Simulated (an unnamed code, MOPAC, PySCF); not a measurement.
Dimer: CHN (SMILES C#N) (first 3 atoms) with GeH4 (SMILES [GeH4]); geometry from B3LYP-D3(BJ)/def2-TZVP, rigid monomers moved along the line of their centres of mass till H3···H8 is 2.58 Å.
(charge 0, multiplicity 1):
```xyz
8

C     -0.1556    -0.0408     0.5189
N     -0.3097     0.4319    -0.5140
H     -0.0117    -0.4775     1.4829
Ge     0.1441    -0.0082     5.0627
H     -0.5071     1.2266     4.4241
H     -0.7710    -0.5858     6.1489
H      1.5090     0.3632     5.6546
H      0.3507    -1.0749     3.9689
```

Counterpoise-corrected where a basis set is named; no monomer relaxation. Rows marked so take none.

Frozen-core correlation. Filled d and f shells under p-block atoms count as core. CBS: X⁻³ extrapolation of the correlation energy, Hartree–Fock from the larger set. Rows in 3-21G, 6-31G*, STO-3G carry no dispersion term and start afresh at each structure (6-31G* with six Cartesian d functions); the Pople sets are all-electron and without relativity. MP2/6-31G* freezes PySCF's default core, which leaves 3d correlated. The state reached by PM7 isn't checked; PM7 holds dispersion and hydrogen-bond terms.

Programs: unnamed code; MOPAC for PM7 (differences of heats of formation); PySCF for 3-21G rows, 6-31G* rows, STO-3G rows, the dispersion terms. Values without a source in brackets are computed.

Other levels give for the interaction energy: PBE/def2-TZVPPD -2.3; B3LYP/def2-TZVPPD -0.7; B3LYP-D3(BJ)/def2-TZVPPD -3.6; wB97M-V/def2-TZVPPD -2.7; MP2/CBS(aug-cc-pVDZ, aug-cc-pVTZ) + ΔCCSD(T)/aug-cc-pVDZ -3.0 kJ/mol.

Common cheap choices:

| level | interaction energy (kJ/mol) | less -3.0 (MP2/CBS(aug-cc-pVDZ, aug-cc-pVTZ) + ΔCCSD(T)/aug-cc-pVDZ) |
|---|---|---|
| PM7 | -0.4 | 2.7 |
| HF/STO-3G (no counterpoise) | -0.3 | 2.8 |
| HF/3-21G (no counterpoise) | -2.3 | 0.7 |
| HF/6-31G* (no counterpoise) | -1.2 | 1.8 |
| BP86/6-31G* (no counterpoise) | -0.5 | 2.5 |
| B3LYP/3-21G (no counterpoise) | -2.9 | 0.1 |
| B3LYP/6-31G* | -1.0 | 2.0 |
| MP2/6-31G* | -1.8 | 1.3 |
